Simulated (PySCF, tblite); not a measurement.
Species: C3H6F2O2Si.
Numbering: `[O:1]=[C:2]([CH2:3][CH:4]([F:5])[F:6])[O:7][SiH3:8]` (hydrogens: H9, H10 on C3; H11 on C4; H12, H13, H14 on Si8)

Computed with GFN2-xTB (tblite), gas phase: Langevin dynamics at 300 K from the optimised GFN2-xTB geometry, time step 0.5 fs, friction 0.01 fs⁻¹, 2000 steps. Over the second half of the run the saved frames average 338 K.

Frame at 250 fs, instantaneous temperature 294 K:
```
atom  x, y, z in Å
O1      0.412   -0.939   -0.791
C2      0.261   -0.312    0.218
C3     -1.059   -0.334    1.023
C4     -2.141   -0.517   -0.052
F5     -2.674    0.671   -0.402
F6     -3.194   -1.251    0.472
O7      1.231    0.248    0.928
Si8     2.853    0.054    0.432
H9     -1.075   -1.133    1.764
H10    -1.192    0.652    1.470
H11    -1.938   -1.036   -0.962
H12     3.226   -1.398    0.189
H13     3.479    0.826    1.520
H14     2.741    0.681   -0.900
```

Frame at 425 fs, instantaneous temperature 352 K:
```
atom  x, y, z in Å
O1      0.406   -0.961   -0.754
C2      0.382   -0.496    0.346
C3     -0.947   -0.289    1.018
C4     -2.130   -0.748    0.117
F5     -2.787    0.294   -0.374
F6     -3.022   -1.523    0.859
O7      1.486   -0.154    1.055
Si8     3.105   -0.040    0.511
H9     -0.939   -0.906    1.925
H10    -0.832    0.719    1.399
H11    -1.713   -1.327   -0.737
H12     3.679   -1.407    0.509
H13     3.744    0.685    1.616
H14     3.089    0.471   -0.852
```

Frame at 625 fs, instantaneous temperature 343 K:
```
atom  x, y, z in Å
O1      0.625   -1.078   -0.642
C2      0.553   -0.580    0.437
C3     -0.690   -0.556    1.324
C4     -1.925   -0.550    0.454
F5     -2.256    0.755    0.327
F6     -3.152   -1.046    0.942
O7      1.611   -0.056    0.994
Si8     3.166   -0.219    0.372
H9     -0.641   -1.498    1.832
H10    -0.699    0.230    2.026
H11    -1.784   -1.040   -0.499
H12     3.441   -1.605    0.672
H13     3.773    0.778    1.297
H14     3.104    0.086   -1.052
```

Frame at 800 fs, instantaneous temperature 438 K:
```
atom  x, y, z in Å
O1      0.589   -1.515   -0.465
C2      0.688   -0.728    0.481
C3     -0.465   -0.378    1.422
C4     -1.811   -0.479    0.691
F5     -1.982    0.692    0.058
F6     -2.891   -0.646    1.400
O7      1.835   -0.438    1.023
Si8     3.328    0.027    0.408
H9     -0.454   -1.054    2.325
H10    -0.279    0.654    1.774
H11    -1.696   -1.366   -0.001
H12     3.808   -0.879   -0.574
H13     3.878   -0.207    1.783
H14     3.241    1.457   -0.176
```

Frame at 1000 fs, instantaneous temperature 297 K:
```
atom  x, y, z in Å
O1      0.869   -1.229   -0.391
C2      0.709   -0.708    0.660
C3     -0.644   -0.374    1.301
C4     -1.976   -0.608    0.473
F5     -2.006    0.209   -0.579
F6     -3.017   -0.271    1.287
O7      1.679   -0.261    1.479
Si8     3.383   -0.299    1.212
H9     -0.770   -0.865    2.299
H10    -0.741    0.767    1.512
H11    -2.205   -1.657    0.232
H12     3.859   -1.562    0.627
H13     3.755    0.017    2.645
H14     3.618    1.004    0.589
```

**Question.** What do single points at PBE0/pcSseg-1 (PySCF, gas phase) give on these frames?

**Answer.** 
```tsv
t (fs)	GFN2-xTB E above start (eV)	DFT E above lowest frame (eV)	HOMO (eV)	LUMO (eV)	dipole (D)
250	0.40	0.05	-8.62	-0.73	3.79
425	0.45	0.00	-8.47	-0.25	3.46
625	0.37	0.13	-8.62	-0.47	3.76
800	0.62	0.48	-8.30	-0.82	3.46
1000	0.53	0.10	-8.54	-0.32	3.00
```

The two levels order the frames differently by energy; measured from each level's lowest frame they differ by 0.23 eV at most. The HOMO–LUMO gap runs from 7.48 to 8.22 eV. These are instantaneous structures, not minima.

**Question.** And the isotropic GIAO shieldings (ppm) from the same runs?

**Answer.** 
```
atom  250 fs  425 fs  625 fs  800 fs  1000 fs    mean  range
  O1  -126.6  -134.9   -94.0  -172.4   -104.6  -126.5   78.4
  C2     9.6     7.2    15.0     3.0     17.7    10.5   14.7
  C3   137.1   142.9   145.7   136.9    132.4   139.0   13.3
  C4    60.9    60.6    57.8    70.1     66.7    63.2   12.3
  F5   296.3   312.3   282.3   300.4    306.7   299.6   30.0
  F6   297.8   290.5   287.0   330.7    303.4   301.9   43.7
  O7   134.5   160.3   143.4   145.9    141.5   145.1   25.8
 Si8   382.0   382.4   383.5   380.7    382.1   382.1    2.8
  H9    28.4    28.7    29.6    27.9     28.1    28.5    1.7
 H10    28.6    28.7    29.4    28.7     27.1    28.5    2.3
 H11    25.1    24.0    25.0    24.3     25.2    24.7    1.2
 H12    25.8    26.4    26.9    26.6     26.0    26.3    1.1
 H13    26.6    26.6    26.5    25.9     26.1    26.3    0.7
 H14    26.1    26.2    26.2    25.5     26.4    26.1    0.9
```

What follows is the cost of the whole dynamics run. Time: 19 s of wall time; peak memory 0.18 GiB. Hardware: one thread, Arm Neoverse N1 (aarch64), on a shared host.
